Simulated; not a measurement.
Computed with an electronic-structure code on PBE0-D4/def2-TZVP structures; ΔE is electronic, products minus reactants. CCSD(T)/CBS adds triple-zeta CCSD(T) − MP2 to the extrapolated MP2 energy (def2 sets, frozen cores). This one scheme is used for every species. Elements past krypton have def2 core potentials. For Sn outer-core shells are correlated without core-valence functions, which leaves a few kJ/mol of doubt a bond.

Reaction (formal exchange of groups at the Sn–Al bond): `[CH3][SnH]([AlH2])[SiH3]` + BH₃ → `[BH2][SnH]([CH3])[SiH3]` + `[AlH3]`

```tsv
species	CCSD(T)/CBS(def2) energy (Eh)
`[CH3][SnH]([AlH2])[SiH3]`	-788.57268
BH₃	-26.55200
`[BH2][SnH]([CH3])[SiH3]`	-571.32411
`[AlH3]`	-243.78045
```

Work out ΔE.

ΔE = (-571.32411) + (-243.78045) − (-788.57268) − (-26.55200) = 0.02012 Eh = +0.55 eV.

Largest T1 diagnostic among the species: 0.013.

Wall-clock times of runs on species here: PBE0-D4/def2-TZVP relaxation (4 runs), 1.1 to 50 s each. They ran on 2 to 4 threads of Intel Xeon Platinum 8488C or Intel Xeon Platinum 8559C (where recorded). Some shared hosts; development build.
